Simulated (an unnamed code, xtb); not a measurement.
## Relative energy of two structures of Al2FGeH5

Structure I is a singlet given by its coordinates and structure II is a singlet given by its coordinates. Both are isolated molecules in the gas phase, relaxed with r2SCAN-D4/def2-SVP.

I (Å):

| atom | x (Å) | y (Å) | z (Å) |
| --- | --- | --- | --- |
| Al | -0.1151 | -0.5299 | 2.5453 |
| Al | -1.4313 | 0.2227 | 0.2295 |
| F | -0.8574 | 0.9811 | 1.9127 |
| Ge | -0.4611 | -2.1947 | 0.7834 |
| H | 0.9528 | -1.5713 | 1.4960 |
| H | -0.9704 | -2.1344 | 2.4059 |
| H | 0.4825 | -0.2611 | 3.9743 |
| H | -0.5759 | 0.9602 | -0.8894 |
| H | -3.0205 | 0.2439 | 0.2667 |

Close contacts (Å): Al1–F3 1.80, Al1–Ge4 2.45, Al2–F3 1.93, Al2–Ge4 2.66, Al1–H5 1.82, Al1–H6 1.82, Al1–H7 1.57, Al2–H8 1.59, Al2–H9 1.59, Ge4–H5 1.70, Ge4–H6 1.70.

II (Å):

```
atom    x (Å)    y (Å)    z (Å)
  Al  -0.0782  -0.9041   1.6751
  Al   2.8397  -0.4561   0.9649
   F   1.5845  -1.4222   2.1109
  Ge   0.7963   0.6163  -0.0365
   H  -1.0989  -1.6899   2.6012
   H   0.1967   0.2312  -1.4014
   H   0.3276   2.0482   0.2809
   H   3.6410   0.4475   1.9983
   H   3.4897  -1.6163   0.0943
```

Close contacts (Å): Al1–F3 1.80, Al1–Ge4 2.45, Al2–F3 1.96, Al2–Ge4 2.52, Al1–H5 1.59, Al2–H8 1.59, Al2–H9 1.59, Ge4–H6 1.54, Ge4–H7 1.54.

Energies in hartree; the thermal terms are from r2SCAN-D4/def2-SVP harmonic frequencies (ideal gas, rigid rotor, one conformer each, 298.15 K, 1 atm) and include the zero-point energy:

|  | I | II |
| --- | --- | --- |
| E, CCSD(T)/def2-SVP | −2661.721745 | −2661.729557 |
| E, MP2/def2-SVP | −2661.670423 | −2661.679184 |
| E, MP2/def2-TZVPP | −2662.356726 | −2662.360742 |
| zero-point energy | 0.039646 | 0.039419 |
| H(298 K) − E | 0.047864 | 0.048127 |
| G(298 K) − E | 0.007563 | 0.007175 |

**Question.** Correct the CCSD(T) difference for the basis set by the MP2 change, then work out ΔE, ΔE₀, ΔH and ΔG for I → II in kcal/mol (1 Eh = 627.51 kcal/mol) and the equilibrium ratio [II]/[I].

**Answer.** 1. Differences II − I: CCSD(T) −0.007812, MP2 in the small set −0.008761, MP2 in the large set −0.004016 Eh.
2. ΔE = −0.007812 + (−0.004016 − (−0.008761)) = −0.003067 Eh = −1.92 kcal/mol.
3. ΔE₀ = ΔE + ΔZPE = −0.003067 + (−0.000227) Eh = −2.07 kcal/mol.
4. ΔH = ΔE + (+0.000263) Eh = −1.76 kcal/mol.
5. ΔG = ΔE + (−0.000388) Eh = −2.17 kcal/mol, so ΔS = (ΔH − ΔG)/T = +5.7 J/(mol K).
6. kT = 0.9442 mEh, so K = [II]/[I] = exp(−ΔG/kT) = exp(+3.66) ≈ 39.

Structure II is favoured at this temperature. An error of 1 kcal/mol in ΔG would change K by a factor of 5.4. Mirror images and further conformers aren't counted.

Other levels gave ΔE = −1.2 (r2SCAN-D4/def2-SVP); −11.5 (HF/def2-SVP); −5.5 (MP2/def2-SVP); −4.9 (CCSD(T)/def2-SVP) kcal/mol. The correlated steps freeze 20 core orbitals; the filled d shell of Ge is correlated, in a basis made for valence electrons. Programs: unnamed code.

The unnamed code was a development build.
